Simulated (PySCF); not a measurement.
Isomers of C6H5N3O, one GFN2-xTB conformer each. Single-point energies are computed at PBE0/pcSseg-1 (PySCF, gas phase, no added dispersion term), electronic only.

Question: Rank them by PBE0/pcSseg-1 energy, lowest first (kJ/mol).
A. `[CH3:1][O:2][c:3]1[cH:4][n:5][cH:6][c:7]([C:8]#[N:9])[n:10]1` with C1–O2–C3–C4 180°
B. `[cH:1]1[cH:2][cH:3][n:4](-[c:5]2[n:6][cH:7][n:8][o:9]2)[cH:10]1` with C3–N4–C5–N6 0°

Answer: A (0.0), B (37.0).

As drawn, the lower has a C≡N group, which the higher lacks; the higher has an N–O linkage, which the lower lacks. GFN2-xTB itself gives, in the same order: 69.7, 0.0. GFN2-xTB puts c1ccn(-c2ncno2)c1 lowest instead.

Question: Which frontier levels, dipoles and rotational constants go with these structures?

Answer: 
```tsv
SMILES	HOMO (eV, PBE0/pcSseg-1)	LUMO (eV)	dipole (D)	A, B, C (MHz)
COc1cncc(C#N)n1	-7.74	-2.40	3.61	2239, 1099, 740.7
c1ccn(-c2ncno2)c1	-6.97	-1.26	1.43	4875, 940.7, 788.5
```

Time and hardware: of two timed runs behind this (PBE0/pcSseg-1 NMR shielding; inputs of 15 atoms), the shorter took 29 s of wall time and the longer 35 s, on one thread of Intel Xeon Platinum 8488C (where recorded). Some hosts were shared with other jobs, which can slow a run.
